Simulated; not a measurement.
Born–Oppenheimer molecular dynamics of C2H7NOSSn (13 atoms, charge 0, multiplicity 1). It goes on from the last frame of an earlier run, with new velocities.

Theory: RKS PBE/def2-SVP.

```
ensemble                      : NVE (velocity Verlet)
time step                     : 0.5 fs
steps asked                   : 100
starting velocities drawn for : 300 K
seed                          : 975623
```

First frame:

```xyz
13
Properties=species:S:1:pos:R:3
C -1.788 1.280 -0.545
N -0.753 1.217 0.452
C 0.047 0.245 0.563
S 1.540 0.392 1.661
O -0.154 -0.875 -0.057
Sn 1.513 -1.967 -0.580
H -1.617 2.320 -0.976
H -1.818 0.482 -1.308
H -2.645 1.642 0.039
H 1.817 1.533 0.979
H 0.696 -2.973 -1.978
H 2.586 -0.965 -1.763
H 2.114 -2.636 0.857
```

Task: How far do the bonds stretch over the last three quarters of this one trajectory? (Pairs bonded in most of those frames.)

Result: 
| bond | mean (Å) | spread (Å) | shortest | longest |
| --- | --- | --- | --- | --- |
| C1–N2 | 1.464 | 0.028 | 1.42 | 1.51 |
| C1–H7 | 1.121 | 0.040 | 1.05 | 1.18 |
| C1–H8 | 1.119 | 0.024 | 1.08 | 1.16 |
| C1–H9 | 1.113 | 0.022 | 1.08 | 1.15 |
| N2–C3 | 1.279 | 0.026 | 1.24 | 1.32 |
| C3–S4 | 1.824 | 0.024 | 1.78 | 1.85 |
| C3–O5 | 1.340 | 0.017 | 1.31 | 1.37 |
| S4–H10 | 1.368 | 0.035 | 1.32 | 1.42 |
| O5–Sn6 | 2.095 | 0.091 | 1.96 | 2.20 |
| Sn6–H11 | 1.764 | 0.126 | 1.57 | 1.94 |
| Sn6–H12 | 1.747 | 0.101 | 1.59 | 1.89 |
| Sn6–H13 | 1.736 | 0.040 | 1.68 | 1.80 |

Mean temperature of the second half: 522 K. The conserved energy stayed within 0.23 meV per atom of its start (net change -0.15 meV per atom), so the integration is sound. The kinetic energy rose, since the run started high on the potential surface and went downhill. A run of 0.05 ps of so small a system gives no equilibrium averages.

Time of the run: 6.1 min on 2 threads of Arm Neoverse N1 (shared host), peak memory 0.18 GiB.
